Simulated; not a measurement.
Start from `CCCBr` and change one atom or group to get `CCCBN`.

PBE0-D4/def2-TZVP geometries, multiplicity 1. Each molecule was computed in one conformer, which needn't be the lowest.

Scalar relativity is left out up to krypton. Spin–orbit coupling is left out; it splits and shifts lone-pair levels of the heavy atoms by tenths of an eV.

| property | `CCCBr` |
| --- | --- |
| LUMO energy (PBE0/def2-TZVPP) / eV | 0.21 |
| HOMO–LUMO gap (B3LYP/def2-TZVPP) / eV | 7.45 |
| size of the dipole moment (B3LYP/def2-TZVPP) / D | 2.14 |
| HOMO–LUMO gap (PBE0/def2-TZVPP) / eV | 7.99 |
| LUMO energy (ωB97M-V/def2-TZVPP) / eV | 2.18 |
| HOMO energy (PBE0/def2-TZVPP) / eV | -7.79 |

(1) Give the same properties after the change, and the shifts. (Estimate.)

## Answers

(1) Computed: 
| property | `CCCBN` | shift |
| --- | --- | --- |
| LUMO energy (PBE0/def2-TZVPP) / eV | 0.59 | 0.38 |
| HOMO–LUMO gap (B3LYP/def2-TZVPP) / eV | 8.22 | 0.77 |
| size of the dipole moment (B3LYP/def2-TZVPP) / D | 1.66 | -0.48 |
| HOMO–LUMO gap (PBE0/def2-TZVPP) / eV | 8.64 | 0.65 |
| LUMO energy (ωB97M-V/def2-TZVPP) / eV | 2.32 | 0.14 |
| HOMO energy (PBE0/def2-TZVPP) / eV | -8.05 | -0.26 |

With PBE0 the HOMO falls by 0.26 eV and the LUMO rises by 0.38 eV, so the gap widens by about 0.64 eV. PBE moves the HOMO by -0.19 eV and ωB97M-V by -0.30 eV. Dipoles are sizes alone; their direction can turn.

B3LYP here is the variant with VWN-RPA as its local correlation; programs differ in this.

Positive LUMOs are unbound, so they and the gaps depend on the basis.

Wall times of runs on species here (11 to 15 atoms): PBE0-D4/def2-TZVPP single point (2 runs), 2.5 to 3.2 s each; wB97M-V/def2-TZVPP single point (2 runs), 10 to 12 s each; PBE0-D4/def2-TZVP relaxation (2 runs), 19 to 37 s each. They ran on 4 threads of Arm Neoverse V2. The hosts were shared, so the times are rough. The program was a development build.
